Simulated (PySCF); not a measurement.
Members of one series of related molecules.

All values: wB97X-D/def2-SVPD (PySCF) at PBE0-D3(BJ)/def2-SVP geometries, gas phase, one conformer each. Core orbitals are frozen in the response; Δα² is half the sum of the squared differences of the principal polarisabilities.

(1) Rank by HOMO–LUMO gap, highest first.
A. `CB(C)N1CCN[SiH2]1`
B. `CC(C)N1CCN[SiH2]1`
C. `O=CN1CCN[SiH2]1`

(2) Rank by HOMO energy, lowest first.
A. `CB(C)N1CCN[SiH2]1`
B. `CC(C)N1CCN[SiH2]1`
C. `C1CN([SiH2]N1)C=O`

(3) Rank by polarisability anisotropy Δα, lowest first.
A. `[O:1]=[CH:2][N:3]1[CH2:4][CH2:5][NH:6][SiH2:7]1` with O1–C2–N3–C4 -177°, C2–N3–C4–C5 -158°, N3–C4–C5–N6 -37°, C4–C5–N6–Si7 36°, C5–N6–Si7–N3 -19°
B. `[CH2:1]1[CH2:2][N:3]([CH:4]2[CH2:5][CH2:6]2)[SiH2:7][NH:8]1` with C2–N3–C4–C5 144°, N8–C1–C2–N3 36°, C1–C2–N3–C4 167°, N3–C4–C5–C6 -110°, C2–N3–Si7–N8 6°
C. `[CH3:1][B:2]([CH3:3])[N:4]1[CH2:5][CH2:6][NH:7][SiH2:8]1` with B2–N4–C5–C6 -155°, N4–C5–C6–N7 -38°, C5–C6–N7–Si8 33°, C6–N7–Si8–N4 -17°
D. `[CH3:1][CH:2]([CH3:3])[N:4]1[CH2:5][CH2:6][NH:7][SiH2:8]1` with C1–C2–N4–C5 -69°, C2–N4–C5–C6 -173°, N4–C5–C6–N7 -39°, C5–C6–N7–Si8 32°, C6–N7–Si8–N4 -14°

## Answers

(1) C (10.83 eV), A (10.59 eV), B (10.15 eV).

(2) C (-8.98 eV), A (-8.69 eV), B (-7.99 eV).

(3) D (2.62 Å³), B (3.11 Å³), A (3.66 Å³), C (4.36 Å³).

All values together:

```json
{"SMILES": "O=CN1CCN[SiH2]1", "formula": "C3H8N2OSi", "μ (D)": "4.65", "HOMO (eV)": "-8.98", "LUMO (eV)": "1.85", "α (Å³)": "11.47", "Δα (Å³)": "3.66", "electrons": "62", "α per electron (Å³)": "0.185", "ΔSCF removal energy (eV)": "9.18"}
{"SMILES": "C1CN(C2CC2)[SiH2]N1", "formula": "C5H12N2Si", "μ (D)": "0.92", "HOMO (eV)": "-7.96", "LUMO (eV)": "2.13", "α (Å³)": "14.16", "Δα (Å³)": "3.11", "electrons": "70", "α per electron (Å³)": "0.202", "ΔSCF removal energy (eV)": "7.96"}
{"SMILES": "CCCN1CCN[SiH2]1", "formula": "C5H14N2Si", "μ (D)": "0.73", "HOMO (eV)": "-8.03", "LUMO (eV)": "2.15", "α (Å³)": "14.90", "Δα (Å³)": "3.77", "electrons": "72", "α per electron (Å³)": "0.207", "ΔSCF removal energy (eV)": "8.05"}
{"SMILES": "CC(C)N1CCN[SiH2]1", "formula": "C5H14N2Si", "μ (D)": "0.87", "HOMO (eV)": "-7.99", "LUMO (eV)": "2.16", "α (Å³)": "14.71", "Δα (Å³)": "2.62", "electrons": "72", "α per electron (Å³)": "0.204", "ΔSCF removal energy (eV)": "7.97"}
{"SMILES": "CB(C)N1CCN[SiH2]1", "formula": "C4H13BN2Si", "μ (D)": "1.65", "HOMO (eV)": "-8.69", "LUMO (eV)": "1.90", "α (Å³)": "14.92", "Δα (Å³)": "4.36", "electrons": "70", "α per electron (Å³)": "0.213", "ΔSCF removal energy (eV)": "8.85"}
```

Conformers: `[O:1]=[CH:2][N:3]1[CH2:4][CH2:5][NH:6][SiH2:7]1` with O1–C2–N3–C4 -177°, C2–N3–C4–C5 -158°, N3–C4–C5–N6 -37°, C4–C5–N6–Si7 36°, C5–N6–Si7–N3 -19°; `[CH2:1]1[CH2:2][N:3]([CH:4]2[CH2:5][CH2:6]2)[SiH2:7][NH:8]1` with C2–N3–C4–C5 144°, N8–C1–C2–N3 36°, C1–C2–N3–C4 167°, N3–C4–C5–C6 -110°, C2–N3–Si7–N8 6°; `[CH3:1][CH2:2][CH2:3][N:4]1[CH2:5][CH2:6][NH:7][SiH2:8]1` with C1–C2–C3–N4 179°, C2–C3–N4–C5 -174°, C3–N4–C5–C6 177°, N4–C5–C6–N7 39°, C5–C6–N7–Si8 -31°, C6–N7–Si8–N4 12°; `[CH3:1][CH:2]([CH3:3])[N:4]1[CH2:5][CH2:6][NH:7][SiH2:8]1` with C1–C2–N4–C5 -69°, C2–N4–C5–C6 -173°, N4–C5–C6–N7 -39°, C5–C6–N7–Si8 32°, C6–N7–Si8–N4 -14°; `[CH3:1][B:2]([CH3:3])[N:4]1[CH2:5][CH2:6][NH:7][SiH2:8]1` with B2–N4–C5–C6 -155°, N4–C5–C6–N7 -38°, C5–C6–N7–Si8 33°, C6–N7–Si8–N4 -17°.

Task: By how much does the ΔSCF value exceed −ε(HOMO) over the species that have both?

Result: By -0.02 to 0.20 eV, 0.07 eV on average, over 5 species.

Cost: 5 timed runs behind this (TDDFT wB97X-D/def2-SVPD; inputs of 15 to 22 atoms) needed 2.7 to 15 min of wall time each (median 10 min), on one thread of various AMD EPYC, Arm Neoverse and Intel Xeon processors. The hosts were shared, so the times are rough.
